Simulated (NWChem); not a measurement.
|  | SMILES | formula | geometry optimised at |
|---|---|---|---|
| A | C[Te]N | CH5NTe | PBE0/def2-SVP |
| B | O=[C](O)[GeH2][OH] | CH4GeO3 | B3LYP/6-31G* (spherical d) |
| C | C1OCC=1 | C3H4O | PBE-D3(BJ)/def2-SVP |
| D | [NH2][GeH2][Cl] | GeNH4Cl | PBE0/def2-SVP |

Question: Rank by dipole moment, lowest first, as NWChem gives it at B3LYP/def2-TZVPP; def2 core potentials past Kr. Flexible species stand in one conformer each, which need not be the lowest.

Answer: C (1.28 D), D (1.73 D), A (1.99 D), B (2.48 D)
